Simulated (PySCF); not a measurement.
Isomers of C6H10F3P, mass 170.047 u with the commonest isotopes. The calculation used PBE0/pcSseg-1 in PySCF (dipole) on a GFN2-xTB geometry, gas phase. One conformer each, none proved a minimum here; rigid rotors.

Question: Order these by rotational constant B, smallest first.
A. `[CH3:1][CH2:2][P:3]([CH2:4][CH3:5])[C:6]([F:7])=[C:8]([F:9])[F:10]` with C1–C2–P3–C4 -173°, C2–P3–C4–C5 173°, C2–P3–C6–F7 -49°
B. `[F:1][C:2]([F:3])([F:4])[CH2:5][CH2:6][P:7]1[CH2:8][CH2:9][CH2:10]1` with C2–C5–C6–P7 180°, C5–C6–P7–C8 -166°, C6–P7–C8–C9 86°, P7–C8–C9–C10 13°, C8–C9–C10–P7 -13°, C6–P7–C10–C9 -84°
C. `CC(C)(C)/C=P\C(F)(F)F`
D. `[F:1][C:2]([F:3])([F:4])[P:5]1[CH2:6][CH2:7][CH2:8][CH2:9][CH2:10]1` with C2–P5–C6–C7 158°, P5–C6–C7–C8 -66°, C6–C7–C8–C9 63°, C7–C8–C9–C10 -63°
E. `[CH3:1][P:2]([CH:3]1[CH2:4][CH2:5][CH2:6]1)[C:7]([F:8])([F:9])[F:10]` with C1–P2–C3–C4 84°, P2–C3–C4–C5 129°, C3–C4–C5–C6 -11°, C4–C5–C6–C3 11°, P2–C3–C6–C5 -129°
F. `[F:1][C:2]([F:3])([F:4])[CH2:5][CH2:6][PH:7][CH:8]1[CH2:9][CH2:10]1` with C2–C5–C6–P7 -50°, C5–C6–P7–C8 -69°, C6–P7–C8–C9 -64°
G. `[CH2:1]=[C:2]([CH3:3])[P:4]([CH3:5])[CH2:6][C:7]([F:8])([F:9])[F:10]` with C1–C2–P4–C5 -148°, C2–P4–C6–C7 -173°
H. `[CH3:1][C:2]([CH3:3])=[P:4][CH2:5][CH2:6][C:7]([F:8])([F:9])[F:10]` with C2–P4–C5–C6 176°, P4–C5–C6–C7 179°

Answer: H (427.1 MHz), B (493.0 MHz), F (607.1 MHz), G (636.8 MHz), C (727.2 MHz), D (763.7 MHz), E (799.6 MHz), A (870.1 MHz).

Question: Order these by radius of gyration √(Σ m r²/M), smallest first.
A. `[F:1][C:2]([F:3])([F:4])[CH2:5][CH2:6][P:7]1[CH2:8][CH2:9][CH2:10]1` with C2–C5–C6–P7 180°, C5–C6–P7–C8 -166°, C6–P7–C8–C9 86°, P7–C8–C9–C10 13°, C8–C9–C10–P7 -13°, C6–P7–C10–C9 -84°
B. `[CH2:1]=[C:2]([CH3:3])[P:4]([CH3:5])[CH2:6][C:7]([F:8])([F:9])[F:10]` with C1–C2–P4–C5 -148°, C2–P4–C6–C7 -173°
C. `[CH3:1][C:2]([CH3:3])=[P:4][CH2:5][CH2:6][C:7]([F:8])([F:9])[F:10]` with C2–P4–C5–C6 176°, P4–C5–C6–C7 179°
D. `[CH3:1][P:2]([CH:3]1[CH2:4][CH2:5][CH2:6]1)[C:7]([F:8])([F:9])[F:10]` with C1–P2–C3–C4 84°, P2–C3–C4–C5 129°, C3–C4–C5–C6 -11°, C4–C5–C6–C3 11°, P2–C3–C6–C5 -129°
E. `[CH3:1][CH2:2][P:3]([CH2:4][CH3:5])[C:6]([F:7])=[C:8]([F:9])[F:10]` with C1–C2–P3–C4 -173°, C2–P3–C4–C5 173°, C2–P3–C6–F7 -49°
F. `CC(C)(C)/C=P\C(F)(F)F`

Answer: D (2.208 Å), F (2.240 Å), E (2.267 Å), B (2.354 Å), A (2.580 Å), C (2.778 Å).

Question: Order these by out-of-plane moment Σ m c² = (Ia + Ib − Ic)/2, largest first.
A. `[CH3:1][CH2:2][P:3]([CH2:4][CH3:5])[C:6]([F:7])=[C:8]([F:9])[F:10]` with C1–C2–P3–C4 -173°, C2–P3–C4–C5 173°, C2–P3–C6–F7 -49°
B. `[F:1][C:2]([F:3])([F:4])[CH2:5][CH2:6][PH:7][CH:8]1[CH2:9][CH2:10]1` with C2–C5–C6–P7 -50°, C5–C6–P7–C8 -69°, C6–P7–C8–C9 -64°
C. `FC(F)(F)/P=C\C(C)(C)C`
D. `[CH2:1]=[CH:2][P:3]([CH2:4][CH2:5][CH3:6])[C:7]([F:8])([F:9])[F:10]` with C1–C2–P3–C4 -138°, C2–P3–C4–C5 78°, P3–C4–C5–C6 179°
E. `[F:1][C:2]([F:3])([F:4])[CH2:5][CH2:6][P:7]1[CH2:8][CH2:9][CH2:10]1` with C2–C5–C6–P7 180°, C5–C6–P7–C8 -166°, C6–P7–C8–C9 86°, P7–C8–C9–C10 13°, C8–C9–C10–P7 -13°, C6–P7–C10–C9 -84°
F. `[CH3:1][P:2]([CH:3]1[CH2:4][CH2:5][CH2:6]1)[C:7]([F:8])([F:9])[F:10]` with C1–P2–C3–C4 84°, P2–C3–C4–C5 129°, C3–C4–C5–C6 -11°, C4–C5–C6–C3 11°, P2–C3–C6–C5 -129°
G. `[CH2:1]=[C:2]([CH3:3])[P:4]([CH3:5])[CH2:6][C:7]([F:8])([F:9])[F:10]` with C1–C2–P4–C5 -148°, C2–P4–C6–C7 -173°
H. `[CH3:1][C:2]([CH3:3])=[P:4][CH2:5][CH2:6][C:7]([F:8])([F:9])[F:10]` with C2–P4–C5–C6 176°, P4–C5–C6–C7 179°
I. `[F:1][C:2]([F:3])([F:4])[P:5]1[CH2:6][CH2:7][CH2:8][CH2:9][CH2:10]1` with C2–P5–C6–C7 158°, P5–C6–C7–C8 -66°, C6–C7–C8–C9 63°, C7–C8–C9–C10 -63°

Answer: A (125.84 u·Å²), G (102.03 u·Å²), C (99.70 u·Å²), B (96.69 u·Å²), E (91.35 u·Å²), I (76.53 u·Å²), D (72.35 u·Å²), F (67.40 u·Å²), H (50.17 u·Å²).

```csv
SMILES,point group,Ia (u·Å²),Ib (u·Å²),Ic (u·Å²),κ,μa (D),μb (D),μc (D)
FC(F)(F)CCP1CCC1,C1,198.32,1025.05,1040.68,-0.99,2.34,0.54,0.09
C=C(C)P(C)CC(F)(F)F,C1,250.79,793.61,840.33,-0.95,2.88,0.41,1.68
CP(C1CCC1)C(F)(F)F,C1,264.41,632.01,761.63,-0.78,2.13,1.39,0.73
FC(F)(F)CCPC1CC1,C1,214.44,832.50,853.57,-0.98,1.94,0.34,2.64
CCP(CC)C(F)=C(F)F,Cs,419.27,580.83,748.42,-0.26,1.81,0.00,0.27
FC(F)(F)P1CCCCC1,Cs,232.16,661.79,740.88,-0.89,2.96,0.00,0.50
C=CP(CCC)C(F)(F)F,C1,350.29,656.53,862.12,-0.57,2.45,1.32,0.50
CC(C)=PCCC(F)(F)F,near Cs,178.81,1183.32,1261.78,-0.98,2.78,0.73,0.09
CC(C)(C)/C=P\C(F)(F)F,C1,257.87,694.99,753.47,-0.91,2.94,0.18,0.07
```

Timing: 9 timed runs behind this (PBE0/pcSseg-1 NMR shielding; inputs of 20 atoms) needed 36 s to 3.2 min of wall time each (median 57 s), on one thread of various Arm Neoverse and Intel Xeon processors (where recorded). Some hosts were shared with other jobs.
